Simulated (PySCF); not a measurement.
# Finite-field polarisability of Tl+ (thallium, charge +1)

[Xe] 4f14 5d10 6s2, closed-shell 1S. Calculation: PySCF 2.14, in aug-cc-pwCVTZ-DK3 with one added diffuse shell each of s, d, f type (12s10p9d6f1g, 138 functions); scalar relativity by spin-free X2C-1e. Frozen: [Xe] 4f14 5d10. Energy changes in a uniform field (μhartree):

| axis | F (au) | HF | MP2 | CCSD | CCSD(T) |
| --- | --- | --- | --- | --- | --- |
| x | 0.0029 | -101.191 | -98.651 | -97.205 | -97.205 |
| x | 0.0058 | -404.851 | -394.693 | -388.914 | -388.914 |

(1) Derive α along x at CCSD(T) from the two fields.

(2) And the mean polarisability at each level?

The same two fields give the second hyperpolarisability, to two digits from the fit; its basis error is larger: HF 2500, MP2 2500, CCSD 2600, CCSD(T) 2600 au.

## Answers

(1) With ΔE = −αF²/2 − γF⁴/24, α = −(16 ΔE(F) − ΔE(2F))/(6F²) = 23.11 bohr³.

(2) HF 24.06, MP2 23.46, CCSD 23.11, CCSD(T) 23.11 bohr³.
